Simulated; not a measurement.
Ti3+, configuration [Ne] 3s2 3p5.75 3d1.25 (fractional occupations, a model configuration). All-electron calculation, scalar-relativistic Kohn-Sham, LDA (Slater exchange, Perdew-Wang correlation), spin-polarised, spherical densities, point nucleus; open shells are filled with parallel spins first. Program: a radial shooting solver on a logarithmic mesh with Libxc functionals.

Local quantities along the radius. ELF = 1/(1 + alpha^2) is the electron localisation function; alpha = (tau - tau_W)/tau_unif compares the Pauli kinetic energy density with that of the uniform gas (summed over spins). tau is taken from the large components.

| r (bohr) | ELF | alpha |
|---|---|---|
| 0.004378 | 1.000 | 0.01542 |
| 0.005701 | 1.000 | 0.01650 |
| 0.007364 | 1.000 | 0.01809 |
| 0.009589 | 1.000 | 0.02056 |
| 0.01239 | 0.999 | 0.02427 |
| 0.01613 | 0.999 | 0.03039 |
| 0.02083 | 0.998 | 0.04041 |
| 0.02713 | 0.997 | 0.05920 |
| 0.03505 | 0.991 | 0.09539 |
| 0.04527 | 0.971 | 0.1742 |
| 0.05895 | 0.879 | 0.3703 |
| 0.07614 | 0.599 | 0.8177 |
| 0.09915 | 0.304 | 1.514 |
| 0.1281 | 0.300 | 1.526 |
| 0.1668 | 0.564 | 0.8794 |
| 0.2154 | 0.791 | 0.5147 |
| 0.2805 | 0.844 | 0.4305 |
| 0.3624 | 0.682 | 0.6823 |
| 0.4718 | 0.186 | 2.091 |
| 0.6095 | 0.203 | 1.981 |
| 0.7936 | 0.715 | 0.6319 |
| 1.025 | 0.844 | 0.4303 |
| 1.335 | 0.762 | 0.5593 |
| 1.724 | 0.448 | 1.109 |
| 2.245 | 0.086 | 3.250 |
| 2.9 | 0.008 | 11.21 |
| 3.777 | 0.001 | 44.58 |
| 4.879 | 0.000 | 241.7 |

On this mesh the ELF has minima near r = 0.11, 0.54 bohr, which separate the shells, and maxima near 0.28 (0.84), 1.0 (0.84).

Time and hardware: the calculation behind this took 0.15 s of wall time on one thread (processor not recorded).
